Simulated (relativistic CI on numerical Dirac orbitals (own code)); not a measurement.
Computed by Dirac-Coulomb-Breit CI, KLI orbitals optimised for each configuration, a model potential for QED, unscaled Slater integrals (own radial code, finite nucleus).

The strongest absorption lines from the ground level of an ion, among the configurations computed and to levels below about 862 eV (vacuum wavelength in Å, gf): 27.606 (2.3), 27.730 (3.3), 27.850 (4), 28.546 (0.15), 32.933 (0.63), 34.430 (0.97), 46.391 (2.4), 48.991 (0.57).

Task: Which ion is it?
A. Fr⁵³⁺
B. Fr⁵¹⁺
C. Fr⁵⁵⁺
D. Pa⁵⁷⁺

Result: A. Fr⁵³⁺ has 34 electrons and the ground level 4s2 4p4 3P_2; the strongest line goes to 4s2 4p3 4d 3D°_3. The pattern of lines fixes the number of electrons, and along that sequence the line energies rise steadily with the charge (about as its square where n changes within one kind of shell, about linearly where n is kept but much faster in heavy ions where fine structure, which grows about as Z⁴, sets the gap, and irregularly where shells cross), which fixes Z. Configurations outside the model, such as inner-shell arrays, can give stronger lines. At this charge energies of transitions that change n are usually good to better than 1 %, and those within a shell (Δn = 0) to a few per cent.

LS names give the leading component of a level, which can be under half, so a name can repeat, a term be missing and a line seem to break the LS rules.

The run behind this took 4.3 s of wall time on one thread of Arm Neoverse N1. The host was shared with other jobs.
